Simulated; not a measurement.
Values are calculated unless marked as measured or tabulated.
The bohrium ion Bh3+, 104 electrons, occupied as [Rn] 5f14 6d4.

Level of theory: Dirac Kohn-Sham, Slater X-alpha with alpha = 0.952, spin-unpolarised, spherical densities, point nucleus; open shells fill j = l - 1/2 first (a radial shooting solver on a logarithmic mesh with Libxc functionals).

Energy parts (Ry):
total: -84225.9920
kinetic: 116388.7838
electron-nucleus: -229214.7175
Hartree: 30351.2081
exchange: -1751.2664

Orbitals (lengths in bohr, moments of r in powers of bohr; r(90%) holds 90 % of the orbital's charge):
| orbital | occ. | eigenvalue (Ry) | <r> | r(90%) | <r^2> | small-component weight |
|---|---|---|---|---|---|---|
| 1s1/2 | 2 | -12545.89 | 0.01062 | 0.0201 | 0.0001630 | 1.86e-01 |
| 2s1/2 | 2 | -2501.753 | 0.04364 | 0.0702 | 0.002336 | 4.53e-02 |
| 2p1/2 | 2 | -2423.465 | 0.03440 | 0.0598 | 0.001542 | 4.54e-02 |
| 2p3/2 | 4 | -1799.960 | 0.04695 | 0.0765 | 0.002692 | 3.54e-02 |
| 3s1/2 | 2 | -664.4523 | 0.1150 | 0.171 | 0.01532 | 1.58e-02 |
| 3p1/2 | 2 | -629.0528 | 0.1070 | 0.163 | 0.01352 | 1.58e-02 |
| 3p3/2 | 4 | -479.4753 | 0.1293 | 0.194 | 0.01949 | 1.28e-02 |
| 3d3/2 | 4 | -427.6345 | 0.1104 | 0.172 | 0.01432 | 1.27e-02 |
| 3d5/2 | 6 | -400.6733 | 0.1166 | 0.180 | 0.01585 | 1.21e-02 |
| 4s1/2 | 2 | -186.8269 | 0.2470 | 0.354 | 0.06909 | 6.10e-03 |
| 4p1/2 | 2 | -170.2078 | 0.2432 | 0.353 | 0.06760 | 5.99e-03 |
| 4p3/2 | 4 | -128.2087 | 0.2846 | 0.410 | 0.09205 | 4.84e-03 |
| 4d3/2 | 4 | -103.2492 | 0.2763 | 0.408 | 0.08796 | 4.62e-03 |
| 4d5/2 | 6 | -96.14802 | 0.2876 | 0.423 | 0.09506 | 4.37e-03 |
| 4f5/2 | 6 | -63.21516 | 0.2673 | 0.408 | 0.08264 | 4.03e-03 |
| 4f7/2 | 8 | -61.15304 | 0.2726 | 0.415 | 0.08580 | 3.92e-03 |
| 5s1/2 | 2 | -47.84046 | 0.4929 | 0.694 | 0.2720 | 2.24e-03 |
| 5p1/2 | 2 | -40.69009 | 0.5039 | 0.715 | 0.2856 | 2.13e-03 |
| 5p3/2 | 4 | -29.07085 | 0.5878 | 0.833 | 0.3879 | 1.66e-03 |
| 5d3/2 | 4 | -18.90483 | 0.6283 | 0.908 | 0.4478 | 1.43e-03 |
| 5d5/2 | 6 | -17.21791 | 0.6548 | 0.946 | 0.4862 | 1.33e-03 |
| 5f5/2 | 6 | -5.47825 | 0.8009 | 1.22 | 0.7534 | 8.93e-04 |
| 5f7/2 | 8 | -5.15998 | 0.8213 | 1.26 | 0.7931 | 8.55e-04 |
| 6s1/2 | 2 | -9.73523 | 1.038 | 1.47 | 1.202 | 6.12e-04 |
| 6p1/2 | 2 | -7.35656 | 1.125 | 1.60 | 1.417 | 5.19e-04 |
| 6p3/2 | 4 | -5.19093 | 1.361 | 1.95 | 2.073 | 3.55e-04 |
| 6d3/2 | 4 | -2.58222 | 1.772 | 2.61 | 3.566 | 2.01e-04 |
| 6d5/2 | 0 | -2.40589 | 1.866 | 2.75 | 3.950 | 1.81e-04 |

The highest occupied level is 6d3/2 at -35.133 eV. For comparison, the ionisation energy in NIST's Atomic Spectra Database is 37.3 eV (semi-empirical). In exact Kohn-Sham theory the highest level is minus the ionisation energy, but local and semilocal functionals leave it too shallow, through self-interaction and a potential that decays too fast; potentials with the right tail come closer. Summed over all electrons, <r^2> = 49.09 bohr^2, which gives a Langevin (diamagnetic) susceptibility term of -38.9 x 10^-6 cm^3/mol. The density falls to 0.001 e/bohr^3 at r = 3.47 bohr.

Beside tabulated values, note that spin-unpolarised runs miss the spin-polarisation part of the exchange energy of open shells.

Time and hardware: the calculation behind this took 0.17 s of wall time on one thread (processor not recorded).
